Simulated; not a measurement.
Problem. All-electron atom: Am9+ in [Rn] (not the ground configuration). Calculated with a radial shooting solver on a logarithmic mesh with Libxc functionals: Dirac Kohn-Sham, PBE, spin-unpolarised, spherical densities, finite nucleus; Fermi nuclear charge, rms radius 5.9048 fm. Some entries of the table are withheld. Estimate them.

| orbital | occ. | eigenvalue (eV) | <r> (bohr) | <1/r> (bohr^-1) |
|---|---|---|---|---|
| 1s1/2 | 2 | -125226.0 | 0.01302 | 129.8 |
| 2s1/2 | 2 | -23800.04 | 0.05380 | 33.06 |
| 2p1/2 | 2 | -23008.77 | (1) | 33.07 |
| 2p3/2 | 4 | -18515.34 | (2) | 23.65 |
| 3s1/2 | 2 | -6184.726 | 0.1402 | 11.99 |
| 3p1/2 | 2 | -5817.766 | (3) | 11.91 |
| 3p3/2 | 4 | -4773.690 | (4) | 9.417 |
| 3d3/2 | 4 | -4188.280 | 0.1295 | 9.320 |
| 3d5/2 | 6 | -3980.335 | 0.1351 | 8.833 |
| 4s1/2 | 2 | -1716.847 | 0.3038 | 5.149 |
| 4p1/2 | 2 | -1548.567 | 0.3013 | 5.043 |
| 4p3/2 | 4 | -1271.547 | 0.3385 | 4.187 |
| 4d3/2 | 4 | (5) | (6) | 4.010 |
| 4d5/2 | 6 | (7) | (8) | 3.839 |
| 4f5/2 | 6 | -598.9718 | 0.3306 | 3.587 |
| 4f7/2 | 8 | -585.4283 | 0.3359 | 3.523 |
| 5s1/2 | 2 | -499.9417 | 0.6229 | 2.323 |
| 5p1/2 | 2 | -432.2658 | 0.6436 | 2.218 |
| 5p3/2 | 4 | -362.4261 | 0.7182 | 1.905 |
| 5d3/2 | 4 | -261.4324 | 0.7840 | 1.705 |
| 5d5/2 | 6 | -250.5215 | 0.8077 | 1.644 |
| 6s1/2 | 2 | -176.6882 | 1.250 | 1.089 |
| 6p1/2 | 2 | -152.9632 | 1.334 | 1.012 |
| 6p3/2 | 4 | -135.7946 | 1.473 | 0.8949 |

Solution. 
(1) 2p1/2 <r> (bohr): 0.04333
(2) 2p3/2 <r> (bohr): 0.05398
(3) 3p1/2 <r> (bohr): 0.1314
(4) 3p3/2 <r> (bohr): 0.1505
(5) 4d3/2 eigenvalue (eV): -1002.787
(6) 4d3/2 <r> (bohr): 0.3339
(7) 4d5/2 eigenvalue (eV): -952.3368
(8) 4d5/2 <r> (bohr): 0.3448

The calculation behind this took 0.22 s of wall time on one thread (processor not recorded).
